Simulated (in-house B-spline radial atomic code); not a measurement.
Spin-orbit splittings of orbital energies (j = l + 1/2 less j = l - 1/2) and ratios of mean radii (lower j over upper j) along the 58-electron series, configuration [Kr] 4d10 4f12. Computed with a B-spline radial code for spherical atoms: Dirac-Hartree-Fock, average of the configuration, finite nuclei.

| ion | Z | splitting of 4d (eV) | radius ratio of 4d | splitting of 4p (eV) | radius ratio of 4p | splitting of 3d (eV) | radius ratio of 3d |
| --- | --- | --- | --- | --- | --- | --- | --- |
| Re17+ | 75 | 14.615 | 0.97969 | 76.671 | 0.93761 | 68.422 | 0.97495 |
| Os18+ | 76 | 15.796 | 0.97937 | 82.635 | 0.93617 | 72.923 | 0.97426 |
| Ir19+ | 77 | 17.051 | 0.97903 | 88.988 | 0.9347 | 77.648 | 0.97355 |
| Pt20+ | 78 | 18.383 | 0.97868 | 95.749 | 0.93319 | 82.604 | 0.97284 |
| Au21+ | 79 | 19.794 | 0.97832 | 102.94 | 0.93165 | 87.798 | 0.97211 |
| Hg22+ | 80 | 21.287 | 0.97795 | 110.57 | 0.93007 | 93.24 | 0.97138 |
| Tl23+ | 81 | 22.865 | 0.97757 | 118.68 | 0.92845 | 98.936 | 0.97063 |
| Pb24+ | 82 | ? | ? | ? | ? | ? | ? |
| Bi25+ | 83 | 26.291 | 0.97677 | 136.41 | 0.9251 | 111.13 | 0.96911 |
| Po26+ | 84 | ? | ? | ? | ? | ? | ? |
| At27+ | 85 | 30.097 | 0.97593 | 156.31 | 0.92158 | 124.44 | 0.96755 |
| Rn28+ | 86 | 32.15 | 0.9755 | 167.15 | 0.91975 | 131.54 | 0.96676 |
| Fr29+ | 87 | 34.309 | 0.97505 | 178.61 | 0.91788 | 138.95 | 0.96595 |
| Ra30+ | 88 | 36.576 | 0.9746 | 190.74 | 0.91597 | 146.67 | 0.96514 |
| Ac31+ | 89 | 38.955 | 0.97413 | 203.57 | 0.914 | 154.73 | 0.96431 |
| Th32+ | 90 | 41.451 | 0.97366 | 217.11 | 0.91199 | 163.11 | 0.96348 |
| Pa33+ | 91 | 44.066 | 0.97317 | 231.44 | 0.90992 | 171.85 | 0.96263 |
| U34+ | 92 | 46.806 | 0.97268 | 246.55 | 0.90781 | 180.94 | 0.96177 |
| Np35+ | 93 | 49.672 | 0.97218 | 262.52 | 0.90564 | 190.39 | 0.9609 |
| Pu36+ | 94 | ? | ? | ? | ? | ? | ? |
| Am37+ | 95 | 55.805 | 0.97114 | 297.15 | 0.90114 | 210.44 | 0.95913 |
| Cm38+ | 96 | 59.079 | 0.97061 | 315.92 | 0.8988 | 221.06 | 0.95823 |
| Bk39+ | 97 | 62.498 | 0.97007 | 335.72 | 0.8964 | 232.08 | 0.95732 |
| Cf40+ | 98 | 66.065 | 0.96953 | 356.61 | 0.89395 | 243.53 | 0.9564 |
| Es41+ | 99 | 69.785 | 0.96897 | 378.63 | 0.89142 | 255.41 | 0.95546 |

Fill in the row of Pb24+.

splitting of 4d (eV): 24.533; radius ratio of 4d: 0.97718; splitting of 4p (eV): 127.29; radius ratio of 4p: 0.9268; splitting of 3d (eV): 104.9; radius ratio of 3d: 0.96988.

Fill in the row of Po26+.

splitting of 4d (eV): 28.145; radius ratio of 4d: 0.97636; splitting of 4p (eV): 146.07; radius ratio of 4p: 0.92336; splitting of 3d (eV): 117.64; radius ratio of 3d: 0.96834.

Fill in the row of Pu36+.

splitting of 4d (eV): 52.671; radius ratio of 4d: 0.97166; splitting of 4p (eV): 279.36; radius ratio of 4p: 0.90342; splitting of 3d (eV): 200.22; radius ratio of 3d: 0.96002.

With what power of Z does the column «splitting of 4d (eV)» change over this range?

A fit of the logarithm of its size against log Z from Z = 75 to 99 has slope 5.63. An unscreened hydrogenic electron would give 4 at low Z; screening and relativity both raise the apparent power.

Cost: 25 timed runs behind this needed 0.59 to 1.9 s of wall time each (median 0.95 s), on one thread (processor not recorded).
